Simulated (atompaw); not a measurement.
## Logarithmic derivatives: Sr, PAW (atompaw)

```json
{
 "Element": "strontium",
 "Generator": "atompaw 4.2.0.5",
 "Type": "PAW",
 "Functional": "PBEsol",
 "Relativity": "scalar-relativistic",
 "Frozen core": "[Ar] 3d10",
 "Valence charge": "10",
 "Reference configuration": "4s2 4p6 4d0 5s0 5p0 (charge +2)",
 "Partial waves": "4s (bound): rc 1.55 bohr; 5s (bound, empty): rc 2.55 bohr; 4p (bound): rc 2.50 bohr; 5p (bound, empty): rc 2.55 bohr; 4d (bound, empty): rc 2.55 bohr; 4d channel at 0.7 Ry: rc 2.55 bohr",
 "Local potential": "bessel scheme, radius 2.40 bohr",
 "Core correction": "smooth core density matched at 2.55 bohr",
 "Augmentation charge": "besselshape compensation charge, radius 2.45 bohr; PAW radius 2.55 bohr; waves and projectors: custom polynom2 7 10 vanderbiltortho"
}
```

The phase is arctan(r·u′/u) with u = r·R(r), unwrapped; energies in Ry, scanned from -6 to 5 Ry. A pole is an energy at which the radial function vanishes at the test radius. The pseudo phase is shifted by a multiple of π to meet the all-electron one at the reference energy, and phase errors are pseudo minus all-electron; the curves can meet again beyond the range given. Levels narrower than the energy grid can be missing from the lists of poles.

```tsv
channel	radius (bohr)	reference energy (Ry)	poles, all-electron	poles, pseudo	unbroken range about the reference energy with phases within 0.05 rad	phase error 1 Ry above the reference energy (rad)
s	2.55	-0.99	-3.84, 3.39	-3.84, 3.08	below 4.5	-0.011
p	2.55	-0.71	-2.32, 4.68	-2.32, 4.15	below 0.7	-0.010
d	2.55	-0.97	0.12	0.12	below 2.4	+0.000
```

Phases in the s channel:

```tsv
E (Ry)	all-electron	pseudo
-6.00	1.356	1.355
-5.76	1.345	1.345
-5.52	1.332	1.331
-5.28	1.315	1.314
-5.04	1.290	1.290
-4.80	1.251	1.250
-4.56	1.172	1.171
-4.32	0.891	0.888
-4.08	-1.076	-1.076
-3.84	-1.571	-1.572
-3.60	-1.677	-1.677
-3.36	-1.728	-1.729
-3.12	-1.763	-1.764
-2.88	-1.792	-1.793
-2.64	-1.820	-1.820
-2.40	-1.848	-1.849
-2.16	-1.879	-1.880
-1.92	-1.916	-1.917
-1.68	-1.961	-1.961
-1.44	-2.019	-2.019
-1.20	-2.096	-2.096
-0.96	-2.205	-2.205
-0.72	-2.371	-2.371
-0.48	-2.631	-2.633
-0.24	-3.025	-3.030
0.00	-3.490	-3.501
0.24	-3.871	-3.883
0.48	-4.120	-4.131
0.72	-4.278	-4.289
0.96	-4.383	-4.394
1.20	-4.457	-4.468
1.44	-4.512	-4.523
1.68	-4.554	-4.566
1.92	-4.588	-4.601
2.16	-4.617	-4.630
2.40	-4.640	-4.654
2.64	-4.661	-4.676
2.88	-4.679	-4.696
3.12	-4.696	-4.715
3.36	-4.711	-4.733
3.60	-4.725	-4.750
3.84	-4.738	-4.768
4.08	-4.752	-4.787
4.32	-4.764	-4.807
4.56	-4.778	-4.830
4.80	-4.791	-4.857
```

Timing: the atompaw run behind this took 2.2 s (wall time) on one thread (processor not recorded).
